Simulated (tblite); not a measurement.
Compound: C₇H₁₀N (doublet state).
Geometry (GFN2-xTB, Å), atoms numbered from 1 in this order:
```
atom  x, y, z in Å
C1     2.5727    0.3480   -0.3799
N2     1.9741   -0.5255    0.2848
C3     0.6050   -0.4131    0.6762
C4    -0.2648   -1.3690   -0.1638
C5    -1.6893   -0.8419   -0.0100
C6    -1.5227    0.6648    0.0788
C7    -0.5596    1.3095   -0.8143
C8    -0.0844    0.9443    0.5160
H9     2.1409    1.2945   -0.7135
H10    3.6017    0.1563   -0.6506
H11    0.5679   -0.7157    1.7307
H12   -0.1548   -2.4033    0.1546
H13    0.0497   -1.2855   -1.2054
H14   -2.3264   -1.1329   -0.8460
H15   -2.1402   -1.2133    0.9129
H16   -2.3777    1.2192    0.4552
H17   -0.6013    2.2717   -1.2816
H18    0.2005    1.6983    1.2440
```

Level: GFN2-xTB in tblite, geometry and Hessian alike; calculated harmonic values, unscaled, isolated species. The method is semi-empirical: single wavenumbers can be off by several per cent or more. One conformer, not necessarily the lowest. Open shells enter through the occupations alone, without spin polarisation, and single modes of such species can be off by tens of per cent.

Harmonic wavenumbers (cm⁻¹): 53.6, 136.4, 215.6, 289.7, 349.2, 370.1, 529.0, 573.5, 604.5, 691.3, 713.1, 830.2, 851.7, 860.7, 914.6, 981.1, 998.6, 1011.0, 1015.3, 1031.5, 1043.4, 1055.4, 1072.9, 1121.0, 1144.8, 1158.5, 1167.0, 1188.8, 1237.8, 1249.2, 1288.2, 1300.3, 1309.7, 1417.6, 1430.3, 1470.2, 1485.7, 1755.8, 2899.3, 2913.9, 2965.1, 2979.5, 2985.5, 2989.5, 2991.6, 3022.7, 3060.3, 3138.2.

A = 3972, B = 1904, C = 1502 MHz; mass 108.081 u (most abundant isotopes); point group C1, symmetry number 1; spin multiplicity 2.

Problem. Zero-point energy?

Solution. ½Σν̃ = 32931 cm⁻¹ = 94.16 kcal/mol.

Problem. Give the ideal-gas entropy at 350 K and 1 bar in the rigid-rotor, harmonic-oscillator model (classical rotation).

Solution. Translation 40.77, rotation 28.22, vibration 21.28, spin (R ln 2) 1.38: S = 91.6 cal/(mol K).

Problem. And Cp and H(350 K) − H(0)?

Solution. Cp = 36.34 cal/(mol K), of which vibrations give 28.39 (their classical limit is 48 R = 95.4); H(350 K) − H(0) = 7.02 kcal/mol without the zero-point energy, 4.23 from vibrations.

Problem. What must be added to the electronic energy to get the Gibbs energy at 350 K and 1 bar?

Solution. ZPE + [H(350 K) − H(0)] − T·S = 94.16 + 7.02 − 32.07 = 69.11 kcal/mol.

Problem. Which modes carry the vibrational entropy at 350 K?

Solution. 53.6 cm⁻¹: 5.00; 136.4 cm⁻¹: 3.16; 215.6 cm⁻¹: 2.29; 289.7 cm⁻¹: 1.75; 349.2 cm⁻¹: 1.43; 370.1 cm⁻¹: 1.33 cal/(mol K); the other 42 give 6.31 together.

Hindered rotation and anharmonicity are outside this model. Other conformers, if any are populated, would add a mixing term that is left out. The structure is chiral; the term R ln 2 for an equal mix with its mirror image is left out.

Time: 0.44 s wall. Hardware: an Arm Neoverse V2 with one thread, shared host. This covers the Hessian and the dipole derivatives.
